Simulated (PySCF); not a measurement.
Excitations are Tamm–Dancoff values on a coarser integration grid. The basis has no diffuse functions, so Rydberg states are missing or too high.

Cartesian coordinates (Å):
```xyz
12

Si    -2.0465     0.4312     0.5928
O     -1.2092    -0.3172    -0.5948
Si     0.2862    -0.7653    -1.0998
Si     1.9734     0.1655     0.2400
H     -1.1086     1.1669     1.4842
H     -3.0022     1.3869    -0.0178
H     -2.7910    -0.5747     1.3912
H      0.4582    -0.3254    -2.5103
H      0.3829    -2.2501    -1.0646
H      1.9257     1.6524     0.2064
H      3.2962    -0.2818    -0.2770
H      1.8392    -0.2815     1.6532
```
Charge 0, multiplicity 1.

### Question
Give the S1–T1 gap (TDA), HOMO and S1 oscillator strength at the level PBE-D3(BJ)/def2-TZVP // PBE0-D3(BJ)/def2-TZVP in PySCF 2.14.0.

### Answer

| Item | Value |
|---|---|
| S1–T1 gap (TDA) | 0.56 eV |
| HOMO | -6.81 eV |
| S1 oscillator strength | 0.008 |
